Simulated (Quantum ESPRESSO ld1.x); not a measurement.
Problem. Valence configurations of Po+. Method: scalar-relativistic Kohn-Sham, LDA (Slater exchange, Perdew-Zunger correlation), spin-polarised, spherical densities, point nucleus; open shells are filled with parallel spins first; computed with ld1.x of Quantum ESPRESSO 7.5. Order these by energy: [Xe] 4f14 5d8 6s2 6p5; [Xe] 4f13 5d9 6s1 6p6; [Hg] 6p3; [Xe] 4f14 5d10 6s1.5 6p3.5; [Xe] 4f13 5d10 6s2 6p4; [Xe] 4f14 5d9 6s1 6p5; [Xe] 4f14 5d9.5 6s2 6p3.5; [Xe] 4f14 5d10 6p5; [Xe] 4f13 5d10 6s1 6p5; [Xe] 4f14 5d10 6s1 6p4.

Solution. From the lowest, in eV above it: [Hg] 6p3 0.000; [Xe] 4f14 5d10 6s1.5 6p3.5 6.123; [Xe] 4f14 5d10 6s1 6p4 12.283; [Xe] 4f14 5d9.5 6s2 6p3.5 15.047; [Xe] 4f14 5d10 6p5 25.878; [Xe] 4f14 5d9 6s1 6p5 43.833; [Xe] 4f14 5d8 6s2 6p5 64.563; [Xe] 4f13 5d10 6s2 6p4 179.06; [Xe] 4f13 5d10 6s1 6p5 192.33; [Xe] 4f13 5d9 6s1 6p6 229.01. NIST lists [Hg] 6p3 as the ground configuration; this level of theory agrees among the configurations tried. The energies are those of spherical high-spin densities, not of single terms.

Run times: 10 timed runs behind this took 1.6 to 2.1 s of wall time each (median 2 s), on one thread (processor not recorded).
